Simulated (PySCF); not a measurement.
## Substituent chemical shifts

Parent skeleton `[CH2:1]=[C:2]([SiH2:3][F:4])[S:5][CH3:6]`; one hydrogen on atom 1 is replaced by X. Hydrogens on one atom are averaged.

Level of theory: shieldings: GIAO PBE0/pcSseg-1, structure optimised with GFN2-xTB, in PySCF 2.14 (one averaged value for each set of equivalent atoms, one conformer, relativity neglected, in vacuum).

Shifts are taken against calculated references (same method and geometry level): 13C and 29Si and 1H vs TMS; 19F against CFCl3; 33S vs CS2.

Parent (X = H): C1 121.2, C2 150.1, Si3 -10.3, F4 -231.4, S5 20.9, C6 18.2, H(C1) 5.81, H(Si3) 5.26, H(C6) 2.27 ppm. Effects are Δδ = δ(X) − δ(H), positive for deshielding.

Order these by the shift of C1, most shielded first.
A. X = CF3
B. X = allyl
C. X = iPr
D. X = vinyl

Answers

A (+1.3 ppm), D (+22.6 ppm), B (+26.6 ppm), C (+35.6 ppm).

Unscaled 19F shifts against computed CFCl3 carry errors that often reach 10 to 50 ppm.

Timing: 6 timed runs behind this (PBE0/pcSseg-1 NMR shielding; inputs of 13 to 22 atoms) took 17 to 79 s of wall time each (median 48 s), on one thread of various Arm Neoverse and Intel Xeon processors. The hosts were shared with other jobs, which can slow a run.
